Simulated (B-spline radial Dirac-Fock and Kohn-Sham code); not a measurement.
Fm³⁺: eigenvalues, ΔSCF and the reference

System: the Fm³⁺ ion in the configuration [Rn] 5f9 7s2 (an excited configuration).

The density-functional columns are spherical, spin-unpolarised Dirac-Kohn-Sham results without Breit or QED terms: −ε is minus the orbital energy of the initial state and ΔSCF the difference of two total energies. The reference in the last column comes from Dirac-Fock energy differences between relaxed states, corrected for Breit and QED terms. All numbers are from a radial atomic solver, in eV; a selection of levels is shown. The Kohn-Sham columns are given as differences from the reference. For the 1s level of heavy atoms much of the gap between ΔSCF and the reference is the Breit and QED part, -991.4 eV here; for other levels the error of the functional can be larger.

| level | PBE −ε − DF | PBE ΔSCF − DF | Dirac-Fock |
| --- | --- | --- | --- |
| 1s | +209.2 | +1103.4 | 141974.5 |
| 2s | -167.6 | +6.2 | 27641.1 |
| 2p1/2 | -84.1 | +147.6 | 26697.4 |
| 2p3/2 | -155.6 | +12.9 | 20923.0 |
| 3s | -123.1 | -70.2 | 7272.6 |
| 3p1/2 | -96.3 | -38.4 | 6842.8 |
| 3p3/2 | -102.5 | -54.8 | 5472.9 |
| 3d3/2 | -77.3 | -19.1 | 4812.1 |
| 3d5/2 | -81.4 | -26.5 | 4551.9 |
| 4s | -75.6 | -52.2 | 2016.2 |
| 4p1/2 | -64.5 | -40.7 | 1816.7 |
| 4p3/2 | -63.0 | -42.1 | 1441.6 |
| 4d3/2 | -47.9 | -26.5 | 1128.8 |
| 4d5/2 | -47.6 | -26.9 | 1062.2 |
| 4f5/2 | -26.1 | -4.1 | 648.5 |
| 4f7/2 | -26.6 | -4.9 | 630.6 |
| 5s | -32.2 | -19.8 | 513.8 |
| 5p1/2 | -26.1 | -14.0 | 429.5 |
| 5p3/2 | -27.3 | -16.2 | 333.6 |
| 5d3/2 | -16.4 | -5.9 | 208.0 |
| 5d5/2 | -16.4 | -6.1 | 193.4 |
| 5f | -6.5 | +2.2 | 55.02 |
| 6s | -11.5 | -3.7 | 112.5 |
| 6p1/2 | -6.7 | +0.6 | 83.05 |
| 6p3/2 | -5.9 | +0.7 | 64.68 |
| 7s | -1.8 | +2.1 | 30.36 |

Values without a named source are computed, but for edge energies of neutral atoms, which are taken from tables.
